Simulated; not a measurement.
A set of 12 reactions (ligand exchange), with CCSD(T)/CBS values in kJ/mol:

```tsv
reaction	ΔE
`F[Si](F)(F)[Si](F)(F)F` + CH₃SH → `CS[Si](F)(F)F` + `F[SiH](F)F`	-94.3
`CC1=[C]([AlH2])C1` + HI → `[AlH2][I]` + `CC1=CC1`	-115.3
`[GaH2][GeH3]` + `B1CN1` → `[GaH2][N]1BC1` + GeH₄	-35.5
`NBCl` + `[CH3][AlH][OH]` → `[CH3][AlH][O]BN` + HCl	-26.8
`NBCl` + H₂Te → `ClB[TeH]` + NH₃	70.4
`N[SiH](N)[SiH3]` + H₂S → `N[SiH](N)S` + SiH₄	-83.0
`BSC(=N)[SiH3]` + `B[SiH2]O` → `BO[SiH2]B` + `N=C([SiH3])S`	-42.6
`OB(F)O[SiH3]` + CH₃OH → `COB(O)O[SiH3]` + H–F	21.6
`O[SiH2][SiH2][GeH3]` + `O[SiH](O)F` → `O[SiH](F)[O][GeH3]` + `O[SiH2][SiH3]`	-12.3
`CBO[SiH](O)F` + H₂Te → `CB[TeH]` + `O[SiH](O)F`	57.6
`CC[Si]CC` + H–F → `CC[Si]F` + `CC`	-181.8
`C[C](=N)[GeH3]` + `N=C=O` → `O=C=[N][GeH3]` + `CC=N`	-57.9
```

Program: an electronic-structure code. Geometries: PBE0-D4/def2-TZVP. ΔE: electronic, gas phase. CCSD(T)/CBS adds triple-zeta CCSD(T) − MP2 to the extrapolated MP2 energy (def2 sets, frozen cores). This one scheme is used for every species. DFT in def2-TZVPP. B3LYP here is the variant with VWN-RPA as its local correlation; programs differ in this. Elements past krypton have def2 core potentials. For Ga, Ge, I, Te outer-core shells are correlated without core-valence functions, which leaves a few kJ/mol of doubt a bond. Scalar relativity is left out up to krypton. Each species was taken in one conformer, which may not be the lowest.

Question: Give the mean, mean absolute and largest difference (level minus CCSD(T)/CBS, kJ/mol) for: PBE-D4, B3LYP-D4, ωB97X-V, ωB97M-V, B2PLYP, PBE, r2SCAN, PBE0, B3LYP, HF/def2-TZVPP, CCSD(T)/def2-TZVPP, HF/def2-QZVPP, SCS-MP2/def2-QZVPP, HF/CBS(def2). (Estimate.)

Answer: The calculation gave: 
```
             level  mean  mean absolute  largest
            PBE-D4   7.2            8.1     16.3
          B3LYP-D4   2.3            6.4     11.5
           ωB97X-V   1.5            5.6     12.3
           ωB97M-V   1.5            5.1     14.0
            B2PLYP  -0.6            6.4    -18.1
               PBE   6.7            8.8     16.8
            r2SCAN   1.7            3.8    -12.3
              PBE0   4.5            5.8     13.0
             B3LYP   1.5            9.6    -26.6
     HF/def2-TZVPP  -6.9           19.2    -34.5
CCSD(T)/def2-TZVPP   0.6            3.0      6.5
     HF/def2-QZVPP  -7.5           20.0    -36.4
SCS-MP2/def2-QZVPP  -3.9            5.4    -12.7
      HF/CBS(def2)  -7.6           20.1    -36.7
```

The largest T1 diagnostic in the set is 0.018, for `N=C=O` (customary mark 0.02).

CCSD(T)/CBS is a level of theory with its own doubt, and the functionals carry their triple-zeta basis error, so these figures describe this set and don't rank the functionals.

Wall times of runs on species here (2 to 15 atoms): PBE-D4/def2-TZVPP single point (44 runs), 0.2 to 5.5 s each on 2 to 4 threads, plus one NVIDIA H100 GPU for one of the runs; B97M-V/def2-TZVPP single point (37 runs), 0.45 to 19 s each on 2 to 4 threads; PBE0-D4/def2-TZVP relaxation (44 runs), 0.6 s to 3.1 min each on 2 to 4 threads, plus one NVIDIA H100 GPU for 2 of the runs; PBE0-D4/def2-TZVP vibrational analysis (37 runs), 1.2 s to 4.3 min each on 2 to 4 threads, plus one NVIDIA H100 GPU for one of the runs. They ran on various AMD EPYC, Arm Neoverse and Intel Xeon processors (where recorded). Some hosts and some GPUs were shared with other jobs. The program was a development build.
